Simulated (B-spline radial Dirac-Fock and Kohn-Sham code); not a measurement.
# X-ray scattering factor of Sr

System: neutral strontium, [Kr] 4d2 (an excited configuration).

Level of theory: Dirac-Fock densities; a B-spline atomic structure program. f₀ is the Fourier transform of the spherical electron density, S the Waller-Hartree incoherent function, and s = sin θ/λ. The electron scattering factor follows from the Mott-Bethe formula f_e = 0.023934 Å⁻¹·(Z − f₀)/s².

| s (Å⁻¹) | f₀ | S | f_e (Å) |
| --- | --- | --- | --- |
| 0 | 38.000 | 0.000 | – |
| 0.05 | 36.789 | 1.651 | 11.594 |
| 0.1 | 34.628 | 3.631 | 8.069 |
| 0.15 | 32.361 | 5.464 | 5.999 |
| 0.2 | 30.044 | 7.297 | 4.760 |
| 0.25 | 27.817 | 9.042 | 3.900 |
| 0.3 | 25.795 | 10.670 | 3.246 |
| 0.35 | 24.022 | 12.169 | 2.731 |
| 0.4 | 22.480 | 13.523 | 2.322 |
| 0.45 | 21.125 | 14.730 | 1.994 |
| 0.5 | 19.905 | 15.809 | 1.732 |
| 0.6 | 17.713 | 17.693 | 1.349 |
| 0.7 | 15.717 | 19.358 | 1.088 |
| 0.8 | 13.879 | 20.883 | 0.902 |
| 0.9 | 12.231 | 22.284 | 0.761 |
| 1 | 10.803 | 23.564 | 0.651 |
| 1.1 | 9.609 | 24.728 | 0.562 |
| 1.2 | 8.637 | 25.780 | 0.488 |
| 1.4 | 7.248 | 27.577 | 0.376 |
| 1.6 | 6.376 | 29.016 | 0.296 |
| 1.8 | 5.785 | 30.175 | 0.238 |
| 2 | 5.324 | 31.129 | 0.196 |
| 2.5 | 4.319 | 32.926 | 0.129 |
| 3 | 3.399 | 34.171 | 0.092 |
| 3.5 | 2.647 | 35.031 | 0.069 |
| 4 | 2.102 | 35.623 | 0.054 |
| 5 | 1.493 | 36.355 | 0.035 |
| 6 | 1.219 | 36.806 | 0.024 |

f₀ starts at the number of electrons, 38, and has fallen to half at s ≈ 0.54 Å⁻¹. The sum of ⟨r²⟩ over the electrons is 80.47 bohr². It fixes the forward electron scattering factor, f_e(0) = (a₀/3)Σ⟨r²⟩ = 14.195 Å.

Values without a named source are computed, but for edge energies of neutral atoms, which are taken from tables.
